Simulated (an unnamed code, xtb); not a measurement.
Relative energy of two structures of C2HNaP2

Structure X is a singlet given by its coordinates and structure Y is a singlet given by its coordinates. Both are isolated molecules in the gas phase, relaxed with BLYP-D3(BJ)/def2-SVP.

X (Å):

```xyz
6

C     1.5429    0.0325    0.8253
C     1.2233    0.8434    1.8166
Na   -0.6636   -1.0925    0.9974
P     1.8572   -1.0183   -0.4021
P    -0.0785    1.1207    2.8541
H     0.3492    2.2198    3.6925
```

Close contacts (Å): C1–C2 1.32, C1–Na3 2.48, C1–P4 1.65, C2–P5 1.69, Na3–P4 2.88, Na3–P5 2.95, P5–H6 1.45.

Y (Å):

```xyz
6

C     0.3869    0.0485    3.4953
C     1.4862    0.6202    3.5724
Na    2.5675   -1.7162    3.8347
P     3.0640    1.5153    3.6785
P     4.5733    0.1202    3.9247
H    -0.6160   -0.3482    3.4168
```

Close contacts (Å): C1–C2 1.24, C1–Na3 2.83, C2–Na3 2.59, C2–P4 1.82, Na3–P5 2.72, P4–P5 2.07, C1–H6 1.08.

Runs give these differences E(Y) − E(X): GFN2-xTB −9.3 kcal/mol; HF/STO-3G −20.8 kcal/mol (at GFN2-xTB geometries); r2SCAN-D4/def2-SVP −1.0 kcal/mol (at GFN2-xTB geometries).

Estimate E(Y) − E(X) at the level CCSD(T)/def2-SVP + ΔMP2/def2-TZVPP.

Calculated at CCSD(T)/def2-SVP + ΔMP2/def2-TZVPP: E(Y) − E(X) = −8.0 kcal/mol, so structure Y lies lower.

Level by level:

```csv
level,geometry,E(Y) − E(X) (kcal/mol),departure from the last row (kcal/mol),"job, with rough time for the two"
GFN2-xTB,GFN2-xTB,−9.3,−1.2,optimisation
HF/STO-3G,GFN2-xTB,−20.8,−12.7,"single point, 1.9 s"
r2SCAN-D4/def2-SVP,GFN2-xTB,−1.0,+7.0,"single point, 11 s"
BLYP-D3(BJ)/def2-SVP,BLYP-D3(BJ)/def2-SVP,−2.8,+5.3,"optimisation, 81 s"
HF/def2-SVP,BLYP-D3(BJ)/def2-SVP,−13.1,−5.0,part of the CCSD(T) run
MP2/def2-SVP,BLYP-D3(BJ)/def2-SVP,−7.7,+0.3,part of the CCSD(T) run
CCSD(T)/def2-SVP,BLYP-D3(BJ)/def2-SVP,−6.2,+1.8,single point
CCSD(T)/def2-SVP + ΔMP2/def2-TZVPP,BLYP-D3(BJ)/def2-SVP,−8.0,,"single point, 97 s"
```

None of the levels shown reverses the order. The largest departure from CCSD(T)/def2-SVP + ΔMP2/def2-TZVPP is that of HF/STO-3G, 12.7 kcal/mol. The last row adds to CCSD(T) the change of the MP2 difference between the two basis sets, here −1.8 kcal/mol.

With harmonic frequencies from BLYP-D3(BJ)/def2-SVP (ideal gas, rigid rotor, one conformer each, 298.15 K, 1 atm): the zero-point term adds +1.2 kcal/mol; ΔH is −6.8 and ΔG −6.7 kcal/mol.

The T1 diagnostic of structure X is large, so the coupled-cluster value is less sure. The correlated steps freeze 13 core orbitals; the last core shell of Na is correlated, in a basis made for valence electrons. Programs: unnamed code, xtb 6.7.1; the last row on 1 thread of Intel(R) Xeon(R) Processor @ 2.50GHz (Skylake/Cascade Lake) on a shared host.

Wall time of the runs with 6 atoms in the input: unnamed code (12 runs), 0.94 s to 2.1 min each. They ran on one thread of Intel Xeon at 2.5 GHz (Skylake/Cascade Lake). The machines were shared, so the times are rough. The unnamed code was a development build.
